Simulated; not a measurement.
Consider the formal exchange of groups at the Al–C bond: `CSC#[C][AlH2]` + `O[SiH](F)CCl` → `O[Si](F)([AlH2])CCl` + `C#CSC`.

Computed with an electronic-structure code on PBE0-D4/def2-TZVP structures; ΔE is electronic, products minus reactants. CCSD(T)/CBS adds triple-zeta CCSD(T) − MP2 to the extrapolated MP2 energy (def2 sets, frozen cores). Functionals use def2-TZVPP. One conformer a species, not always the lowest. Close contacts that the SMILES don't draw, and that count in the energies: Cl···Al 2.57 Å in `O[Si](F)([AlH2])CCl`.

Q: Is it downhill or uphill in electronic energy at CCSD(T)/CBS, and by how much? (An estimate is asked.)

A: Computed: Uphill: ΔE = +71.0 kJ/mol.

Q: What do these levels give: r2SCAN-D4, ωB97M-V, B2PLYP, HF/def2-TZVPP, SCS-MP2/def2-TZVPP, HF/CBS(def2)? (An estimate is asked.)

A: Computed: r2SCAN-D4 74.3, ωB97M-V 69.9, B2PLYP 80.8, HF/def2-TZVPP 97.1, SCS-MP2/def2-TZVPP 84.0, HF/CBS(def2) 97.3 kJ/mol.

Largest T1 diagnostic among the species: 0.013.

The D4 term adds −5.3 kJ/mol with B3LYP and −2.9 kJ/mol with PBE0; it sums over pairs of atoms, weighted by their polarisabilities, and B3LYP, whose exchange is more repulsive, gets the larger term. In def2-TZVPP, CCSD(T) changes the Hartree–Fock value by −22.8 kJ/mol (the triples alone add −2.2 kJ/mol) and MP2 changes it by −14.9 kJ/mol. From PBE to PBE0 (25 % exact exchange), in def2-TZVPP and without D4, ΔE moves by +3.8 kJ/mol.

B3LYP here is the variant with VWN-RPA as its local correlation; programs differ in this.

Wall-clock times of runs on species here (8 to 11 atoms): PBE0-D4/def2-TZVPP single point (4 runs), 2.4 to 6 s each; B97M-V/def2-TZVPP single point (3 runs), 8 to 9 s each; PBE0-D4/def2-TZVP relaxation (4 runs), 17 to 56 s each; PBE0-D4/def2-TZVP vibrational analysis (3 runs), 93 s to 4.8 min each. They ran on 2 to 4 threads of Arm Neoverse V1 (where recorded). Some hosts were shared with other jobs. The program was a development build.
